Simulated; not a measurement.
Consider the redistribution: `FBC(F)Cl` + `B/C=N\BO` → `B/C=N\BF` + `OBC(F)Cl`.

Gas-phase electronic energies from the program, PBE0-D4/def2-TZVP geometries. CCSD(T)/CBS is the MP2 limit (def2-TZVPP, def2-QZVPP) plus CCSD(T) − MP2 in def2-TZVPP, frozen cores. Double bonds are as drawn, so ΔE can hold a change between cis and trans. Functionals use def2-TZVPP. One conformer a species, not always the lowest. Close contacts that the SMILES don't draw, and that count in the energies: N···B 1.92 Å in `B/C=N\BO`; N···B 1.97 Å in `B/C=N\BF`.

`FBC(F)Cl`:

Z-matrix (Å, degrees):
```
C
B 1 1.578
Cl 1 1.802 2 97.2
F 1 1.356 2 114.7 3 115.7
H 1 1.091 2 118.3 3 -113.0
F 2 1.317 1 118.2 3 91.8
H 2 1.193 1 121.5 3 -86.2
```

`B/C=N\BO`:

```xyz
10

B    -0.716    0.707    1.063
C    -0.742   -0.819    1.179
N    -0.022   -0.832    0.151
B     0.779   -0.213   -0.831
O     0.293   -0.070   -2.096
H     0.163    1.291    1.626
H    -1.543    1.261    0.405
H    -1.056   -1.711    1.720
H     1.902    0.074   -0.527
H     0.941    0.313   -2.690
```

`B/C=N\BF`:

Z-matrix (Å, degrees):
```
B
N 1 1.974
C 1 1.535 2 39.5
H 1 1.195 2 110.0 3 109.5
H 1 1.192 2 110.9 3 -111.0
B 2 1.399 1 103.6 3 -175.3
H 3 1.089 1 146.6 2 178.5
F 6 1.330 2 119.8 1 -97.6
H 6 1.194 2 119.6 1 87.8
```

`OBC(F)Cl`:

Z-matrix (Å, degrees):
```
C
B 1 1.589
Cl 1 1.786 2 105.0
F 1 1.375 2 111.4 3 -117.8
H 1 1.091 2 116.9 3 117.5
O 2 1.340 1 119.4 3 108.3
H 2 1.193 1 121.0 3 -70.8
H 6 0.965 2 112.7 1 1.7
```

| level | ΔE (kJ/mol) |
| --- | --- |
| revPBE-D4 | -21.1 |
| r2SCAN0-D4 | -22.5 |

Q: What does CCSD(T)/CBS give? (Best estimate.)

A: The calculation gave: -24.6 kJ/mol. The listed levels differ from it by 3.5, 2.1 kJ/mol.

Q: What do rigid-rotor, harmonic-oscillator terms from PBE0-D4/def2-TZVP frequencies (298.15 K, 1 bar) make of the CCSD(T)/CBS value? (Best estimate.)

A: Computed: ΔZPE = +1.4 kJ/mol, ΔH = -23.5 kJ/mol, ΔS = 1 J/(mol·K), ΔG = -23.9 kJ/mol.

Largest T1 diagnostic among the species: 0.016.

Leaving LDA and LC-ωPBE aside and taking each functional with its dispersion term where it has one, the values, not all of them listed here, spread over 5.2 kJ/mol, from BHLYP-D4 to revPBE-D4. In def2-TZVPP, CCSD(T) changes the Hartree–Fock value by +4.1 kJ/mol (the triples alone add +0.8 kJ/mol) and MP2 changes it by +6.3 kJ/mol.

CCSD(T)/CBS has its own doubt, a few kJ/mol and more with outer-core shells, so smaller differences from it don't rank the levels.

Wall times of runs on species here (7 to 10 atoms): revPBE-D4/def2-TZVPP single point (4 runs), 2 to 2.6 s each; LC-wPBE/def2-TZVPP single point (4 runs), 2.7 to 3.3 s each; BHLYP-D4/def2-TZVPP single point (4 runs), 2.7 to 3.5 s each; r2SCAN0-D4/def2-TZVPP single point (4 runs), 4 to 6 s each; PBE0-D4/def2-TZVP relaxation (4 runs), 39 to 48 s each; PBE0-D4/def2-TZVP vibrational analysis (4 runs), 1.9 to 2.8 min each. They ran on 2 threads of various AMD EPYC and Arm Neoverse processors. The hosts were shared, and the program was a development build.
